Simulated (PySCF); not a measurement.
Isomers of C6H12OSi and their computed core-level spectra.

Method: delta-SCF UKS SCAN, pcX-2 on the ionised atom, pcseg-1 elsewhere, spin-free X2C (PySCF). Geometries: PBE0-D3(BJ)/def2-SVP; isolated species, one conformer each.

Line lists (1s up to Mg, 2p3/2 beyond; areas count atoms within a level, one atom standing for each set equivalent by bonding):
1. C 1s: 289.86 (area 1), 289.92 (area 1), 289.98 (area 1), 290.66 (area 1), 290.74 (area 1), 291.95 (area 1) eV; O 1s: 537.47 eV; Si 2p3/2: 106.55 eV
2. C 1s: 289.98 (area 2), 290.06 (area 2), 290.62 (area 1), 292.15 (area 1) eV; O 1s: 537.56 eV; Si 2p3/2: 106.63 eV
3. C 1s: 289.82 (area 1), 290.08 (area 1), 290.51 (area 1), 290.59 (area 2), 292.07 (area 1) eV; O 1s: 538.29 eV; Si 2p3/2: 107.04 eV

Structures:
A. `C=CO[SiH2]C1CCC1`
B. `CCO[SiH]1CC=CC1`
C. `C=C(C)[Si@H]1CCCO1`

**Question.** Match each list to its structure.

**Answer.** 
- 1 = C: no other candidate has these counts of sites. C 1s: 289.86 terminal =CH2 carbon, 289.92 fully substituted alkene carbon, 289.98 sp3 carbon bound to silicon, 290.66 ring CH2 carbon, 290.74 allylic carbon, 291.95 sp3 carbon bound to oxygen; O 1s: 537.47 silyl ether oxygen; Si 2p3/2: 106.55 oxygen-bound silicon.
- 2 = B: no other candidate has these counts of sites. C 1s: 289.98 sp3 carbon bound to silicon (×2), 290.06 alkene CH carbon (×2), 290.62 methyl carbon, 292.15 sp3 carbon bound to oxygen; O 1s: 537.56 silyl ether oxygen; Si 2p3/2: 106.63 oxygen-bound silicon.
- 3 = A: no other candidate has these counts of sites. C 1s: 289.82 terminal =CH2 carbon, 290.08 sp3 carbon bound to silicon, 290.51 four-membered-ring carbon, 290.59 four-membered-ring carbon (×2), 292.07 vinylic carbon bearing oxygen; O 1s: 538.29 silyl ether oxygen; Si 2p3/2: 107.04 oxygen-bound silicon.

Spin–orbit coupling isn't in the SCF: each 2p doublet comes from a relaxed spin-free hole plus a matrix of the shell (mean-field spin–orbit coupling and the ground-state 2p splitting), with 2p3/2 averaged over its two sublevels. 1 of these hole states is spin-contaminated (⟨S²⟩ 0.86, against 0.75; counted from 0.85) and less certain.

Timing: 3 timed runs behind this (inputs of 20 atoms) took 1.8 to 5.6 min of wall time each, on one thread of Arm Neoverse N1 or Arm Neoverse V1. The hosts were shared, so the times are rough.
